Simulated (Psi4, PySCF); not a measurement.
Here is a job for PySCF.
```python
from pyscf import gto, scf

mol = gto.M(
    atom='''
C    -1.29370611   -0.45495980    0.07134256
C     0.08819231    0.33727888    0.11862454
O     0.99930282   -0.36540853    0.85431055
O     0.29821376    0.79544544   -1.06284776
H    -2.03228451    0.19607021   -0.38031375
H    -1.19809768   -1.37897758   -0.49959502
H    -1.51107589   -0.65825986    1.11601260
H     1.59440817   -0.89304257    0.29239111
''',
    basis='6-31g*',
    spin=2,
    verbose=4,
)

mf = scf.UHF(mol)
mf.kernel()
```

Question: Write the same job for Psi4.

Answer: Several could match; the one computed here: 
```
memory 2 GB

molecule mol {
0 3
C    -1.293706   -0.454960    0.071343
C     0.088192    0.337279    0.118625
O     0.999303   -0.365409    0.854311
O     0.298214    0.795445   -1.062848
H    -2.032285    0.196070   -0.380314
H    -1.198098   -1.378978   -0.499595
H    -1.511076   -0.658260    1.116013
H     1.594408   -0.893043    0.292391
}

set {
  basis 6-31g*
  reference uhf
  scf_type pk
  puream true
  d_convergence 1e-8
}

energy('scf')
print_variables()
```

Both were run: PySCF gave -227.673529 Eh and Psi4 -227.673529 Eh, 0.000 mEh apart.
